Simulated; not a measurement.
Am82+, configuration [Ne] 3s2 4s1 (not the ground configuration). All-electron calculation, non-relativistic Kohn-Sham, exchange-only PBE, spin-polarised, spherical densities, point nucleus; open shells are filled with parallel spins first (spin-orbit coupling, left out, can overturn this in heavy ions); relativity is left out, which matters for an element this heavy. Program: a radial shooting solver on a logarithmic mesh with Libxc functionals.

Unscreened Slater integrals over Kohn-Sham orbitals (hartree). They are taken over the spin-up orbitals. Empty in this configuration: 3p.

integral,value
"F0(4s,4s)",3.2527
"F0(4s,3s)",3.9317
"G0(4s,3s)",0.32621
"F0(4s,2p)",4.5765
"G1(4s,2p)",0.27650
"F0(4s,2s)",4.4935
"G0(4s,2s)",0.20431
"F0(4s,3p)",3.9886
"G1(4s,3p)",0.43073
"F0(3s,3s)",5.9000
"F0(3s,2p)",7.7179
"G1(3s,2p)",0.82517
"F0(3s,2s)",7.5019
"G0(3s,2s)",0.65274
"F0(3s,3p)",6.0781
"G1(3s,3p)",3.8128
"F0(2p,2p)",16.456
"F2(2p,2p)",7.9207
"F0(2p,2s)",14.783
"G1(2p,2s)",8.1531
"F0(2p,3p)",8.2732
"F2(2p,3p)",2.2161
"G0(2p,3p)",0.86016
"G2(2p,3p)",0.96986
"F0(2s,2s)",13.760
"F0(2s,3p)",7.9557
"G1(2s,3p)",0.71510
"F0(3p,3p)",6.3028
"F2(3p,3p)",3.1652

Timing: the calculation behind this took 0.1 s on one thread (processor not recorded).
